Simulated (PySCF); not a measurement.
Species: [Ag(ox)F2]2-, C2AgF2O4 (charge -2 and doublet state).
Bonds: Ag1–O2, Ag1–O7, Ag1–F8, Ag1–F9, O2–C3, C3–O4, C3–C5, C5–O6, C5–O7.

Computed, not measured: PBE0-D3(BJ)/def2-SVP geometry optimisation, gas phase, def2 core potentials past Kr (PySCF).

(1) How far are the bound atoms from Ag1?

(2) List the angles at Ag1.

(3) What is the shape at Ag1?

(4) What are the other bond lengths?

(5) Give some angles away from the centre.

(6) What are the rotational constants (commonest isotopes, rigid rotor)?

## Answers

(1) 4 atoms: F8 2.039 Å, F9 2.039 Å, O2 2.168 Å, O7 2.170 Å. The nearest atom not counted as bound is C3, at 2.96 Å (others tie with it).

(2) 
```csv
angle,degrees,distance of the outer atoms (Å)
O2–Ag1–F8,172.1,4.20
O7–Ag1–F9,172.0,4.20
O7–Ag1–F8,95.6,3.12
O2–Ag1–F9,95.5,3.12
F8–Ag1–F9,92.3,2.94
O2–Ag1–O7,76.6,2.69
```

(3) Square planar: angles from 76.6° to 172.1°; τ4 = (360° − α − β)/141° = 0.11 with α and β the two widest (0 for a square, 1 for a tetrahedron).

(4) O2–C3, C5–O7 1.281 Å; C3–O4, C5–O6 1.229 Å; C3–C5 1.574 Å.

(5) Ag1–O2–C3 116.0°, O2–C3–O4 125.1°, O2–C3–C5 115.8°, O4–C3–C5 119.1°.

(6) A = 2336, B = 727.3, C = 554.7 MHz: an asymmetric top.

Charge -2, doublet. ⟨S²⟩ = 0.754 (exact for a doublet: 0.75). Whether so highly charged an anion holds all its electrons in the gas phase wasn't checked; a finite basis holds them in any case. The ion is multiply charged and computed without counter-ions or solvent. Not checked by PBE0-D3(BJ)/def2-SVP frequencies.

Caution for open-shell metal species: one SCF solution and one stationary point were followed, and a lower state or a bent or distorted shape isn't ruled out.

The PBE0-D3(BJ)/def2-SVP geometry optimisation behind this (9 atoms in its input) took 91 s on one thread (processor not recorded).
